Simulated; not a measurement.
The numbers below are computed, except where a source is named.
Ionisation ladder of palladium, from Pd I to Pd XXII. Each ion is in the ground configuration listed by NIST, and IE = E(next ion) - E(this ion). Level of theory: Dirac Kohn-Sham, exchange-only PBE, spin-unpolarised, spherical densities, finite nucleus; open shells fill j = l - 1/2 first; Fermi nuclear charge, rms radius 4.5318 fm (a radial shooting solver on a logarithmic mesh with Libxc functionals).

\begin{tabular}{lrrrrrr}
species & configuration & E (hartree) & IE, Delta-SCF (eV) & IE, NIST (eV) & kind & error (eV) \\ \hline
Pd I & [Kr] 4d10 & -5044.44127 & 8.066 & 8.337 & exp. & -0.271 \\
Pd II & [Kr] 4d9 & -5044.14485 & 19.537 & 19.4 & semi-emp. & +0.107 \\
Pd III & [Kr] 4d8 & -5043.42687 & 32.913 & 32.930 & semi-emp. & -0.017 \\
Pd IV & [Kr] 4d7 & -5042.21735 & 47.766 & 46 & theory & +1.766 \\
Pd V & [Kr] 4d6 & -5040.46199 & 63.856 & 61 & theory & +2.856 \\
Pd VI & [Kr] 4d5 & -5038.11532 & 81.028 & 84 & theory & -3.072 \\
Pd VII & [Kr] 4d4 & -5035.13761 & 99.951 & 101 & theory & -1.049 \\
Pd VIII & [Kr] 4d3 & -5031.46446 & 119.10 & 120 & theory & -0.9 \\
Pd IX & [Kr] 4d2 & -5027.08765 & 139.08 & 141 & theory & -1.9 \\
Pd X & [Kr] 4d1 & -5021.97651 & 159.85 & 160 & theory & -0.1 \\
Pd XI & [Kr] & -5016.10217 & 237.13 & 238.6 & semi-emp. & -1.4 \\
Pd XII & [Ar] 3d10 4s2 4p5 & -5007.38786 & 261.06 & 260 & theory & +1.1 \\
Pd XIII & [Ar] 3d10 4s2 4p4 & -4997.79397 & 285.47 & 286 & theory & -0.5 \\
Pd XIV & [Ar] 3d10 4s2 4p3 & -4987.30305 & 310.32 & 311 & theory & -0.7 \\
Pd XV & [Ar] 3d10 4s2 4p2 & -4975.89900 & 342.43 & 342 & theory & +0.4 \\
Pd XVI & [Ar] 3d10 4s2 4p1 & -4963.31489 & 368.57 & 369.1 & semi-emp. & -0.5 \\
Pd XVII & [Ar] 3d10 4s2 & -4949.77028 & 431.43 & 427 & theory & +4.4 \\
Pd XVIII & [Ar] 3d10 4s1 & -4933.91556 & 459.20 & 457.5 & semi-emp. & +1.7 \\
Pd XIX & [Ar] 3d10 & -4917.04040 & 808.85 & 810 & theory & -1.1 \\
Pd XX & [Ar] 3d9 & -4887.31566 & 871.43 & 869 & theory & +2.4 \\
Pd XXI & [Ar] 3d8 & -4855.29104 & 935.63 & 933 & theory & +2.6 \\
Pd XXII & [Ar] 3d7 & -4820.90742 & 1001.4 & 1000 & theory & +1.4 \\
\end{tabular}

Reference values: NIST Atomic Spectra Database (exp. = measured, semi-emp. = semi-empirical, theory = theoretical value adopted there). Errors are taken from the NIST values before rounding. The ionisation energy per charge of the ion left behind rises most, in proportion, at Pd XIX ([Ar] 3d10), from 25.511 to 42.571 eV. Against the entries that are not theoretical the mean signed error is -0.5 % and the largest -3.3 %. Spin polarisation and multiplet splitting are left out, so open shells lie too high by an amount that depends on their filling.

Beside tabulated values, note that spin-unpolarised runs miss the spin-polarisation part of the exchange energy of open shells.

Time and hardware: 23 timed runs behind this took 0.07 to 3.6 s of wall time each (median 0.1 s), on one thread (processor not recorded).
